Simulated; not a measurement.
Results of a calculation; reference values are marked as such.
Exchange energies: the exact (Fock) value of the Kohn-Sham orbitals and density-functional approximations, as 100 (|E| - |E exact|)/|E exact|, negative where the magnitude is too small. Species: Xe3+ [Kr] 4d10 5s2 5p3; Au [Xe] 4f14 5d10 6s1; H 1s1; Po74+ [Ne]. Code: a radial shooting solver on a logarithmic mesh with Libxc functionals. Model: non-relativistic Kohn-Sham, exchange-only B88, spin-polarised, spherical densities, point nucleus. Every spin shell is full or empty, so the densities are truly spherical. Functionals are evaluated on that one density, not self-consistently.

\begin{tabular}{lrrrr}
functional & Xe3+ & Au & H & Po74+ \\ \hline
exact (hartree) & -178.128 & -338.019 & -0.307263 & -141.640 \\
LDA & -4.73 & -3.78 & -14.01 & -8.07 \\
B88 & +0.02 & +0.11 & -0.44 & -0.40 \\
PBE & -0.43 & -0.30 & -1.62 & -1.07 \\
revPBE & -0.30 & -0.22 & -0.15 & -0.58 \\
RPBE & -0.25 & -0.18 & +0.09 & -0.48 \\
OPTX & +1.30 & +1.92 & -0.25 & +0.03 \\
WC & -0.84 & -0.58 & -3.64 & -1.97 \\
AM05 & -4.42 & -3.58 & -10.79 & -6.98 \\
G96 & +0.35 & +0.50 & -0.06 & -0.11 \\
TPSS & -0.32 & -0.38 & +0.24 & -0.24 \\
SCAN & +0.15 & +0.09 & +0.24 & +0.24 \\
r2SCAN & -0.13 & -0.15 & +0.24 & -0.06 \\
MS2 & -0.61 & -0.63 & +0.33 & -0.40 \\
Tao-Mo & -0.83 & -0.80 & +0.33 & -0.78 \\
\end{tabular}

Cost: 4 timed runs behind this took 0.06 to 0.25 s of wall time each, on one thread (processor not recorded).
